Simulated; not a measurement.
`N#C[SiH2]Cl` → `C#N` + `[SiH]Cl`  (silylene formation by 1,1-elimination)

Program: an electronic-structure code. Geometries: PBE0-D4/def2-TZVP. ΔE: electronic, gas phase. CBS: MP2 limit from def2 TZ/QZ plus the TZ coupled-cluster correction, frozen cores. This one scheme is used for every species. Functionals use def2-TZVPP.

**Question.** Is it downhill or uphill in electronic energy at CCSD(T)/CBS, and by how much? (An estimate is asked.)

**Answer.** Computed: Uphill: ΔE = +227.8 kJ/mol.

**Question.** What do these levels give: revPBE-D4, r2SCANh-D4, CAM-B3LYP-D4, PBE-QIDH, PBE, PBE0, r2SCANh, CAM-B3LYP, CCSD(T)/def2-SVP, SCS-MP2/def2-TZVPP, HF/CBS(def2), CCSD/CBS(def2)? (An estimate is asked.)

**Answer.** The calculation gave: revPBE-D4 217.5, r2SCANh-D4 245.0, CAM-B3LYP-D4 229.6, PBE-QIDH 244.5, PBE 214.9, PBE0 228.8, r2SCANh 243.2, CAM-B3LYP 224.1, CCSD(T)/def2-SVP 214.1, SCS-MP2/def2-TZVPP 234.7, HF/CBS(def2) 223.0, CCSD/CBS(def2) 225.8 kJ/mol.

Largest T1 diagnostic among the species: 0.014.

Leaving LDA and LC-ωPBE aside and taking each functional with its dispersion term where it has one, the values, not all of them listed here, spread over 40.8 kJ/mol, from BLYP-D4 to r2SCAN0-D4. LDA lies +27.6 kJ/mol from PBE without D4. From PBE to PBE0 (25 % exact exchange), in def2-TZVPP and without D4, ΔE moves by +13.9 kJ/mol.

Wall times of runs on species here (3 to 6 atoms): CCSD(T)/def2-SVP single point (3 runs), 0.25 to 1.5 s each; PBE-D4/def2-TZVPP single point (3 runs), 0.35 to 1.7 s each; CCSD(T)/def2-TZVPP single point (3 runs), 0.6 to 22 s each; PBE0-D4/def2-TZVP vibrational analysis (3 runs), 3.6 to 52 s each. They ran on 2 threads (processor not recorded). The program was a development build.
